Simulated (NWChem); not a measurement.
```tsv
	SMILES	formula	geometry optimised at
A	[Sn]([F])([Br])([F])[F]	SnBrF3	PBE0/def2-SVP
B	[F][Sn]([F])([F])[I]	SnIF3	PBE0/def2-SVP
C	[MgH2]	MgH2	PBE0/def2-SVP
D	[TeH2]	H2Te	PBE0/def2-SVP
```

### Question
Rank by static isotropic polarisability, lowest first, as NWChem gives it at B3LYP/def2-SVPD; def2 core potentials past Kr.

### Answer
C (33.9 bohr³), D (44.5 bohr³), A (56.9 bohr³), B (70.5 bohr³)
